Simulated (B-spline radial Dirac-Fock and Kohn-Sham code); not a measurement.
## Compton profile of Cf²⁴⁺

System: californium as Cf²⁴⁺, configuration [Xe] 4f14 5d6.

Input of the calculation (task.json; shells as n, l, electrons):

```json
{"items": [{
  "Z": 98,
  "q": 24,
  "cfg": [[1, 0, 2], [2, 0, 2], [2, 1, 6], [3, 0, 2], [3, 1, 6], [3, 2, 10], [4, 0, 2], [4, 1, 6], [4, 2, 10], [4, 3, 14], [5, 0, 2], [5, 1, 6], [5, 2, 6]],
  "A": 251,
  "rrms": 5.8435,
  "do": ["scatter"],
  "s": [0.0, 0.05, 0.1, 0.15, 0.2, 0.25, 0.3, 0.35, 0.4, 0.45, 0.5, 0.6, 0.7, 0.8, 0.9, 1.0, 1.1, 1.2, 1.4, 1.6, 1.8, 2.0, 2.5, 3.0, 3.5, 4.0, 5.0, 6.0],
  "pz": [0, 0.1, 0.2, 0.3, 0.4, 0.5, 0.6, 0.8, 1.0, 1.2, 1.4, 1.6, 1.8, 2.0, 2.5, 3.0, 4.0, 5.0, 7.0, 10.0, 15.0, 20.0, 30.0, 40.0, 60.0, 100.0],
  "hv_scatter": [2000, 10000, 17479.3, 20000, 30000, 100000, 200000, 1000000]
}]}
```

Run with: `python xray_run.py task.json out`

These are calculated numbers from a radial atomic solver; the model is the impulse approximation on relativistic Hartree-Fock (Dirac-Fock) wave functions, averaged over the configuration. pz is in atomic units of momentum; subshell profiles are per electron, for a selection of subshells; open shells are spread over both j values by their weights.

```
 pz   J total   J 4s1/2   J 4p1/2   J 4f7/2   J 5d5/2
  0     4.268     0.103    0.0645    0.0419     0.111
0.3     4.260     0.102    0.0645    0.0419     0.111
0.4     4.253     0.102    0.0645    0.0419     0.111
0.5     4.244     0.101    0.0645    0.0419     0.111
0.6     4.233     0.101    0.0645    0.0419     0.111
0.8     4.205    0.0992    0.0644    0.0419     0.111
  1     4.168    0.0971    0.0644    0.0419     0.111
1.2     4.121    0.0946    0.0643    0.0419     0.111
1.4     4.065    0.0918    0.0643    0.0419     0.110
1.6     3.998    0.0887    0.0641    0.0419     0.110
1.8     3.922    0.0853    0.0639    0.0419     0.108
  2     3.836    0.0816    0.0636    0.0419     0.107
2.5     3.584    0.0718    0.0626    0.0419    0.0991
  3     3.300    0.0614    0.0609    0.0419    0.0867
  4     2.744    0.0420    0.0552    0.0417    0.0532
  5     2.323    0.0269    0.0469    0.0409    0.0251
  7     1.790    0.0129    0.0273    0.0368   0.00753
 10     1.166    0.0111   0.00867    0.0252   0.00598
 15    0.5884   0.00522   0.00468   0.00906   0.00104
 20    0.3408   0.00143   0.00331   0.00273  0.000551
 30    0.1399  0.000984  0.000500  0.000251  0.000322
 40   0.06841  0.000372  0.000265  2.92e-05  9.85e-05
 60   0.02282  3.92e-05  0.000174    < 1e-6  8.46e-06
100  0.005620  2.66e-05  3.01e-05    < 1e-6    < 1e-6
```

J(0) = 4.268. The 5p3/2 subshell gives the largest part, 13 %.

Mean momentum ⟨p⟩ by subshell (a.u.): 1s1/2 127, 2s1/2 44.8, 2p1/2 57.8, 2p3/2 44.5, 3s1/2 22.0, 3p1/2 26.1, 3p3/2 22.1, 3d3/2 26.6, 3d5/2 25.4, 4s1/2 11.9, 4p1/2 13.4, 4p3/2 11.8, 4d3/2 13.3, 4d5/2 12.8, 4f5/2 14.2, 4f7/2 13.9, 5s1/2 6.44, 5p1/2 7.00, 5p3/2 6.36, 5d3/2 6.81, 5d5/2 6.64.
